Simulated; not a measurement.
The numbers below are computed, except where a source is named.
Lr49+, configuration [Kr] 4d10 4f8. Level of theory: Dirac Kohn-Sham, BLYP, spin-unpolarised, spherical densities, finite nucleus; open shells fill j = l - 1/2 first; Fermi nuclear charge, rms radius 5.95 fm (estimated from 0.836 A^(1/3) + 0.57 fm) (a radial shooting solver on a logarithmic mesh with Libxc functionals).

Unscreened Slater integrals over Kohn-Sham orbitals (eV). Large and small components are both included. Empty in this configuration: 5s1/2.

integral          value
F0(4f7/2,4f7/2)  92.778
F2(4f7/2,4f7/2)  49.689
F4(4f7/2,4f7/2)  32.570
F6(4f7/2,4f7/2)  23.878
F0(4f7/2,4f5/2)  93.494
F2(4f7/2,4f5/2)  49.944
F4(4f7/2,4f5/2)  32.707
G2(4f7/2,4f5/2)  49.211
G4(4f7/2,4f5/2)  32.248
G6(4f7/2,4f5/2)  23.639
F0(4f7/2,4d5/2)  87.898
F2(4f7/2,4d5/2)  43.624
F4(4f7/2,4d5/2)  28.266
G1(4f7/2,4d5/2)  43.815
G3(4f7/2,4d5/2)  30.482
G5(4f7/2,4d5/2)  22.471
F0(4f7/2,4d3/2)  89.498
F2(4f7/2,4d3/2)  44.737
G3(4f7/2,4d3/2)  31.687
G5(4f7/2,4d3/2)  23.253
F0(4f7/2,5s1/2)  62.381
G3(4f7/2,5s1/2)  6.8921
F0(4f5/2,4f5/2)  94.235
F2(4f5/2,4f5/2)  50.232
F4(4f5/2,4f5/2)  32.870
F0(4f5/2,4d5/2)  88.494
F2(4f5/2,4d5/2)  43.583
F4(4f5/2,4d5/2)  28.128
G1(4f5/2,4d5/2)  43.122
G3(4f5/2,4d5/2)  30.016
G5(4f5/2,4d5/2)  22.130
F0(4f5/2,4d3/2)  90.133
F2(4f5/2,4d3/2)  44.740
G1(4f5/2,4d3/2)  46.053
G3(4f5/2,4d3/2)  31.729
F0(4f5/2,5s1/2)  62.597
G3(4f5/2,5s1/2)  6.7528
F0(4d5/2,4d5/2)  85.239
F2(4d5/2,4d5/2)  43.293
F4(4d5/2,4d5/2)  29.424
F0(4d5/2,4d3/2)  86.620
F2(4d5/2,4d3/2)  43.805
G2(4d5/2,4d3/2)  43.313
G4(4d5/2,4d3/2)  29.456
F0(4d5/2,5s1/2)  61.429
G2(4d5/2,5s1/2)  7.8776
F0(4d3/2,4d3/2)  88.104
F2(4d3/2,4d3/2)  44.493
F0(4d3/2,5s1/2)  61.904
G2(4d3/2,5s1/2)  7.3870
F0(5s1/2,5s1/2)  52.216

Time and hardware: the run behind this needed 0.13 s (wall time) on one thread (processor not recorded).
